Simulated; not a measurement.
Species: U3+. Configuration: [Rn] 5f3. Calculated with a radial shooting solver on a logarithmic mesh with Libxc functionals: Dirac Kohn-Sham, LDA (Slater exchange, Perdew-Wang correlation), spin-unpolarised, spherical densities, finite nucleus; open shells fill j = l - 1/2 first; Fermi nuclear charge, rms radius 5.8571 fm.

Normalised radial functions P(r) = r R(r) (large component), r in bohr:

```
   r/bohr * 6p1/2, o 5f5/2 (the largest magnitude, 0.934, reaches the edge; | marks zero, & curves that meet)
 0.001356                             &
 0.001838                             o*
 0.002491                             o*
 0.003403                             o*
 0.004611                             o*
  0.00625                             o *
  0.00847                             o  *
  0.01148                             o  *
  0.01556                             o   *
  0.02108                             o    *
  0.02858                             o    *
  0.03873                             o  *
  0.05249                             *o
   0.0717                        *    | o
  0.09718                      *      |   o
   0.1317                         *   |       o
   0.1785                             |   *      o
   0.2419                             |         *  o
   0.3278                             |   *    o
   0.4443                   *        o|
   0.6022               *o            |
   0.8161      o                      *
    1.106   o                         |                  *
    1.499       o                     |                          *
    2.048              o              |                   *
    2.775                     o       |        *
    3.761                          o  | *
    5.098                            o*
    6.909                             &
```

6p1/2: eigenvalue -52.480 eV, 4 radial nodes at r = 0.0524, 0.155, 0.360, 0.818 bohr, <r> = 1.63 bohr, 90 % of the charge inside 2.34 bohr. 5f5/2: eigenvalue -26.095 eV, 1 radial node at r = 0.435 bohr, <r> = 1.40 bohr, 90 % of the charge inside 2.25 bohr.

Time and hardware: the calculation behind this took 0.28 s (wall time) on one thread (processor not recorded).
